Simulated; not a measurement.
Results of a calculation; reference values are marked as such.
Problem. Ac III, 87 electrons, occupied as [Xe] 4f14 5d10 6s1 6p6 7s1 7p1 (not the ground configuration). Level of theory: scalar-relativistic Kohn-Sham, r2SCAN, spin-polarised, spherical densities, finite nucleus; open shells are filled with parallel spins first (spin-orbit coupling, left out, can overturn this in heavy ions); meta-GGA in the generalised Kohn-Sham scheme; Fermi nuclear charge, rms radius 5.6697 fm (a radial shooting solver on a logarithmic mesh with Libxc functionals). Some entries of the table are withheld. Estimate them.

orbital,occ.,eigenvalue (hartree),<r> (bohr)
1s up,1,-3937.171,0.01433
1s down,1,-3937.167,0.01433
2s up,1,-728.8054,0.06020
2s down,1,-728.8042,0.06020
2p up,3,-612.3569,0.05562
2p down,3,-612.3553,0.05562
3s up,1,-182.8696,0.1552
3s down,1,-182.8678,0.1552
3p up,3,-150.1313,0.1587
3p down,3,-150.1292,0.1587
3d up,5,-120.1318,0.1443
3d down,5,-120.1297,0.1443
4s up,1,-46.35185,0.3376
4s down,1,-46.34702,0.3376
4p up,3,-35.60209,0.3621
4p down,3,-35.59693,0.3621
4d up,5,-24.20722,0.3772
4d down,5,-24.20137,0.3771
4f up,7,-11.96915,0.3788
4f down,7,-11.96334,0.3788
5s up,1,-10.60536,0.7158
5s down,1,-10.59628,0.7157
5p up,3,-7.36400,0.8050
5p down,3,-7.35498,0.8038
5d up,5,-3.79562,0.9589
5d down,5,-3.77604,0.9543
6s up,1,-2.27725,1.572
6s down,0,-2.21293,1.587
6p up,3,-1.46139,1.882
6p down,3,-1.41886,1.896
6d up,0,-0.64770,2.745
7s up,1,-0.64391,3.590
6d down,0,-0.59662,2.609
7s down,0,-0.53318,3.522
7p up,1,(1),(2)

Solution. 
(1) 7p up eigenvalue (hartree): -0.45713
(2) 7p up <r> (bohr): 4.256

Cost: the calculation behind this took 0.27 s (wall time) on one thread (processor not recorded).
